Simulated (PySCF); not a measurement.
PySCF input (M06-2X/def2-TZVPD):

```python
from pyscf import gto, scf, dft

mol = gto.M(
    atom='''
    C     1.63505756   -0.21015665   -0.04690704
    C     1.27372635    0.89967921   -0.74482816
    C    -0.15620186    0.95564228   -0.61866444
    C    -0.58129060   -0.10841175    0.13864972
    N     0.55203679   -0.82850438    0.48873924
    C    -1.94188618   -0.52697741    0.57295491
    H     1.91174909    1.58469232   -1.27401518
    H    -0.79584568    1.71033815   -1.04822920
    H     0.56602719   -1.66479431    1.04416204
    H    -2.20561496   -1.52073483    0.19895510
    H    -2.67868220    0.17723033    0.18812279
    H    -2.03832255   -0.54585500    1.66259990
    ''',
    basis='def2-tzvpd',
    charge=0,
    spin=1,
    verbose=4,
)

mf = dft.UKS(mol, xc='m062x').density_fit(auxbasis='def2-universal-jkfit')
mf.grids.level = 4
mf.conv_tol = 1e-9
mf.max_cycle = 100
mf.max_memory = 1500
mf.kernel()
if not mf.converged:
    mf = mf.newton()
    mf.kernel(mf.make_rdm1())
for _ in range(2):
    mo, _, stable, _ = mf.stability(return_status=True)
    if stable:
        break
    mf.kernel(mf.make_rdm1(mo, mf.mo_occ))
mf.analyze()
```

End of the output:

```
Extra cycle  E= -248.774594471293  delta_E= -4.79e-11  |g|= 1.72e-05  |ddm|= 5.43e-05
converged SCF energy = -248.774594471293  <S^2> = 0.76183393  2S+1 = 2.0117991
uhf_internal: lowest eigs of H = [0.08175536 0.21765737 0.26848617]
<class 'pyscf.df.df_jk.DFUKS'> wavefunction is stable in the internal stability analysis
**** SCF Summaries ****
Total Energy =                        -248.774594471293426
Nuclear Repulsion Energy =             212.623049218307131
One-electron Energy =                 -755.285150924329287
Two-electron Energy =                  293.887507234728730
Two-electron Coulomb Energy =          330.070418577035980
DFT Exchange-Correlation Energy =      -36.182911342307250
HOMO-LUMO gap [eV] =                     4.945219631567642
**** MO energy ****
                             alpha | beta                alpha | beta
MO #1   energy= -14.79512905419    | -14.7947889069749  occ= 1 | 1
MO #2   energy= -10.5874627633454  | -10.5763380977779  occ= 1 | 1
MO #3   energy= -10.5678088105371  | -10.5675837421632  occ= 1 | 1
MO #4   energy= -10.5419359419228  | -10.5418546226733  occ= 1 | 1
MO #5   energy= -10.5241460623657  | -10.5238742778324  occ= 1 | 1
MO #6   energy= -10.5229051806668  | -10.5222257332272  occ= 1 | 1
MO #7   energy= -1.09581651133095  | -1.08792354110712  occ= 1 | 1
MO #8   energy= -0.876130168351562 | -0.87211554122232  occ= 1 | 1
MO #9   energy= -0.863166097423052 | -0.855922315639899 occ= 1 | 1
MO #10  energy= -0.757970223854201 | -0.743489719273953 occ= 1 | 1
MO #11  energy= -0.674179738400387 | -0.670571259838211 occ= 1 | 1
MO #12  energy= -0.64859204959553  | -0.638155164145333 occ= 1 | 1
MO #13  energy= -0.559677782473791 | -0.541324910354535 occ= 1 | 1
MO #14  energy= -0.513801140397291 | -0.511378557257762 occ= 1 | 1
MO #15  energy= -0.505314282812706 | -0.499495365945319 occ= 1 | 1
MO #16  energy= -0.48527847361729  | -0.478526545986118 occ= 1 | 1
MO #17  energy= -0.460743776675159 | -0.455448792161988 occ= 1 | 1
MO #18  energy= -0.452514549921767 | -0.446392927296938 occ= 1 | 1
MO #19  energy= -0.436479256717446 | -0.431821347356911 occ= 1 | 1
MO #20  energy= -0.336722936369411 | -0.306731130669206 occ= 1 | 1
MO #21  energy= -0.305401346418532 | -0.254118551554186 occ= 1 | 1
MO #22  energy= -0.268215415325869 | -0.072385080575053 occ= 1 | 0
MO #23  energy= 0.013461106428004  | 0.0142763428250265 occ= 0 | 0
MO #24  energy= 0.0382066788619248 | 0.0401389502202759 occ= 0 | 0
MO #25  energy= 0.0410657382670055 | 0.0429357458815912 occ= 0 | 0
MO #26  energy= 0.0594741011298123 | 0.0639686571696761 occ= 0 | 0
MO #27  energy= 0.0637524501317314 | 0.0673423278972174 occ= 0 | 0
MO #28  energy= 0.0696234594647459 | 0.07051080602514   occ= 0 | 0
MO #29  energy= 0.0755038289832526 | 0.0863242219176443 occ= 0 | 0
MO #30  energy= 0.0957550041348988 | 0.100785138799996  occ= 0 | 0
MO #31  energy= 0.109545722299361  | 0.109964500351428  occ= 0 | 0
MO #32  energy= 0.10968699407858   | 0.110966545676587  occ= 0 | 0
MO #33  energy= 0.126612566198459  | 0.121918942099541  occ= 0 | 0
MO #34  energy= 0.141901174428178  | 0.139483137826     occ= 0 | 0
MO #35  energy= 0.144878504120661  | 0.14005936815426   occ= 0 | 0
MO #36  energy= 0.148938758894777  | 0.144821110067376  occ= 0 | 0
MO #37  energy= 0.170429335568558  | 0.167714530357714  occ= 0 | 0
MO #38  energy= 0.178468714025992  | 0.173805318234496  occ= 0 | 0
MO #39  energy= 0.191243070464779  | 0.188653830505595  occ= 0 | 0
MO #40  energy= 0.192286003344321  | 0.189870575380865  occ= 0 | 0
MO #41  energy= 0.204458157290144  | 0.20222591096259   occ= 0 | 0
MO #42  energy= 0.21117645120113   | 0.202310017456664  occ= 0 | 0
MO #43  energy= 0.220584525241353  | 0.216482548721609  occ= 0 | 0
MO #44  energy= 0.234940229310865  | 0.230641663783863  occ= 0 | 0
MO #45  energy= 0.236172153847046  | 0.237992791271835  occ= 0 | 0
MO #46  energy= 0.241244095084218  | 0.240733724790622  occ= 0 | 0
MO #47  energy= 0.251298663521275  | 0.244732938562388  occ= 0 | 0
MO #48  energy= 0.255301006046337  | 0.253737149428471  occ= 0 | 0
MO #49  energy= 0.269014164302542  | 0.255852244447161  occ= 0 | 0
MO #50  energy= 0.271680382022711  | 0.267731848261883  occ= 0 | 0
MO #51  energy= 0.271971742452136  | 0.26798705900197   occ= 0 | 0
MO #52  energy= 0.284293278140532  | 0.276487900669913  occ= 0 | 0
MO #53  energy= 0.287769537541637  | 0.276701416574962  occ= 0 | 0
MO #54  energy= 0.290557888693472  | 0.280231389200423  occ= 0 | 0
MO #55  energy= 0.30405425306415   | 0.302925629766275  occ= 0 | 0
MO #56  energy= 0.307167172354277  | 0.305502263016584  occ= 0 | 0
MO #57  energy= 0.311617438363499  | 0.307934042216279  occ= 0 | 0
MO #58  energy= 0.315864136800129  | 0.314487713922259  occ= 0 | 0
MO #59  energy= 0.323631303442154  | 0.320091548148703  occ= 0 | 0
MO #60  energy= 0.326435803343836  | 0.325769997166619  occ= 0 | 0
MO #61  energy= 0.337800880761979  | 0.339099259478707  occ= 0 | 0
MO #62  energy= 0.347130419901449  | 0.351153837685988  occ= 0 | 0
MO #63  energy= 0.355665256755442  | 0.353500747184296  occ= 0 | 0
MO #64  energy= 0.366435501803201  | 0.361716891840767  occ= 0 | 0
MO #65  energy= 0.372772180696292  | 0.365944357535697  occ= 0 | 0
MO #66  energy= 0.376040789119808  | 0.369659572140961  occ= 0 | 0
MO #67  energy= 0.383814765687169  | 0.383515897659728  occ= 0 | 0
MO #68  energy= 0.397446108618143  | 0.393012064669822  occ= 0 | 0
MO #69  energy= 0.404736408408234  | 0.40265955014668   occ= 0 | 0
MO #70  energy= 0.409861730128123  | 0.407569289249765  occ= 0 | 0
MO #71  energy= 0.413720491548712  | 0.410152512998168  occ= 0 | 0
MO #72  energy= 0.420123635752527  | 0.417542007700572  occ= 0 | 0
MO #73  energy= 0.421739840870895  | 0.42030487761664   occ= 0 | 0
MO #74  energy= 0.42567845254303   | 0.428460286128291  occ= 0 | 0
MO #75  energy= 0.435136332721756  | 0.432296295733145  occ= 0 | 0
MO #76  energy= 0.450274375718451  | 0.437026380903429  occ= 0 | 0
MO #77  energy= 0.457653330213487  | 0.457694625711436  occ= 0 | 0
MO #78  energy= 0.477672032889779  | 0.469241285455636  occ= 0 | 0
MO #79  energy= 0.483931144233561  | 0.477684607612224  occ= 0 | 0
MO #80  energy= 0.489853804674858  | 0.490393338495626  occ= 0 | 0
MO #81  energy= 0.499848706451383  | 0.495373453841974  occ= 0 | 0
MO #82  energy= 0.524740619463744  | 0.509262309573177  occ= 0 | 0
MO #83  energy= 0.529483348774164  | 0.527416872775083  occ= 0 | 0
MO #84  energy= 0.530566166579003  | 0.530799277078617  occ= 0 | 0
MO #85  energy= 0.530856244790574  | 0.530893866564004  occ= 0 | 0
MO #86  energy= 0.539778235050214  | 0.535953437300163  occ= 0 | 0
MO #87  energy= 0.551629230222218  | 0.552396039986748  occ= 0 | 0
MO #88  energy= 0.567022032675227  | 0.567217673720629  occ= 0 | 0
MO #89  energy= 0.580071255688128  | 0.575354359190651  occ= 0 | 0
MO #90  energy= 0.582068713253621  | 0.575854923311667  occ= 0 | 0
MO #91  energy= 0.583382165051477  | 0.581689129962205  occ= 0 | 0
MO #92  energy= 0.613076694434844  | 0.616863105417393  occ= 0 | 0
MO #93  energy= 0.624838414631865  | 0.625055163017382  occ= 0 | 0
MO #94  energy= 0.639772108827099  | 0.638030867879379  occ= 0 | 0
MO #95  energy= 0.647418683123612  | 0.647246072205587  occ= 0 | 0
MO #96  energy= 0.668960616840307  | 0.666050032146885  occ= 0 | 0
MO #97  energy= 0.678542946894234  | 0.6728502983633    occ= 0 | 0
MO #98  energy= 0.682387605630266  | 0.682369409576045  occ= 0 | 0
MO #99  energy= 0.703669710379146  | 0.702593420354679  occ= 0 | 0
MO #100 energy= 0.703920836816275  | 0.703467351569994  occ= 0 | 0
MO #101 energy= 0.720588392185515  | 0.716778691515105  occ= 0 | 0
MO #102 energy= 0.724842621406315  | 0.718513997957727  occ= 0 | 0
MO #103 energy= 0.728032720098366  | 0.72661509236301   occ= 0 | 0
MO #104 energy= 0.741053494575316  | 0.74155789862123   occ= 0 | 0
[...]
```
